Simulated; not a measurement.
Reactions of CH$_{3}$Cl$_{3}$Si, SMILES `C[Si](Cl)(Cl)Cl`.

Gas-phase electronic energies from the program, PBE0-D4/def2-TZVP geometries. CBS: MP2 limit from def2 TZ/QZ plus the TZ coupled-cluster correction, frozen cores. This one scheme is used for every species, atoms too. Functionals use def2-TZVPP. No spin–orbit coupling; open shells (•) take unrestricted orbitals. def2 core potentials past Kr. Bonds to Mo, Sn, Zn are less sure, by a few kJ/mol each and by 10 to 20 or more in all where they break to atoms, as the def2 sets lack core-valence functions. Scalar relativity is left out up to krypton. One conformer a species, not always the lowest.

```
                                                                                                     reaction  HF/CBS(def2) (kcal/mol)  B97M-V (kcal/mol)  r2SCAN-D4 (kcal/mol)  MP2/CBS(def2) (kcal/mol)  CCSD(T)/CBS(def2) (kcal/mol)
                                                            `C[Si](Cl)(Cl)Cl` + BH₃ → `B[Si](Cl)(Cl)Cl` + CH₄                      6.4                3.6                   4.2                       7.0                           5.4
                                  `C[Si](Cl)(Cl)Cl` + `F[C](F)F`• → `[CH2][Si](Cl)(Cl)Cl`• + trifluoromethane                     -6.3               -3.3                  -1.8                      -2.7                          -4.1
`C[Si](Cl)(Cl)Cl` + `[OH][Mo]([OH])([F])([F])([F])[F]` → `C[O][Mo]([OH])([F])([F])([F])[F]` + trichlorosilane                     15.3               18.6                  18.3                      17.1                          17.1
                                                  `C[Si](Cl)(Cl)Cl` + `[SnH4]` → `Cl[Si](Cl)(Cl)[SnH3]` + CH₄                     -0.6               -0.8                  -3.4                      -5.0                          -4.5
                                                            `C[Si](Cl)(Cl)Cl` + H₂S → `S[Si](Cl)(Cl)Cl` + CH₄                     -9.0              -11.6                 -11.6                     -12.2                         -10.8
                                                         `C[Si](Cl)(Cl)Cl` + CH₃OH → `CO[Si](Cl)(Cl)Cl` + CH₄                    -27.1              -25.7                 -24.9                     -24.9                         -24.5
                                                         `C[Si](Cl)(Cl)Cl` + H• → `[CH2][Si](Cl)(Cl)Cl`• + H₂                     -1.3                0.6                  -2.3                       5.3                           0.3
                                        `C[Si](Cl)(Cl)Cl` + `C[S][Zn][SH]` → `C[S][Zn][S]C` + trichlorosilane                     19.5               22.0                  21.0                      20.9                          20.5
                                                  `C[Si](Cl)(Cl)Cl` + benzene → `C[Si](Cl)(Cl)c1ccccc1` + HCl                     26.3               23.4                  22.8                      21.3                          21.4
```

Largest T1 diagnostic: 0.025, for `[OH][Mo]([OH])([F])([F])([F])[F]`.

Wall times of runs on species here (2 to 18 atoms): PBE0-D4/def2-TZVPP single point (22 runs), 0.05 to 12 s each on 2 to 6 threads, plus one NVIDIA H100 GPU for 4 of the runs; r2SCAN-D4/def2-TZVPP single point (22 runs), 0.2 to 13 s each on 2 to 6 threads, plus one NVIDIA H100 GPU for 4 of the runs; B97M-V/def2-TZVPP single point (22 runs), 0.15 to 19 s each on 2 to 6 threads, plus one NVIDIA H100 GPU for 4 of the runs; PBE0-D4/def2-TZVP relaxation (22 runs), 0.15 to 60 s each on 2 to 6 threads, plus one NVIDIA H100 GPU for 4 of the runs; CCSD(T)/def2-TZVPP single point (20 runs), 0.1 s to 5.8 min each on 2 to 6 threads, plus one NVIDIA H100 GPU for 3 of the runs; PBE0-D4/def2-TZVP vibrational analysis (20 runs), 0.15 s to 6.9 min each on 2 to 4 threads, plus one NVIDIA H100 GPU for 3 of the runs. They ran on various AMD EPYC, Arm Neoverse and Intel Xeon processors (where recorded). Some hosts and some GPUs were shared with other jobs. The program was a development build.
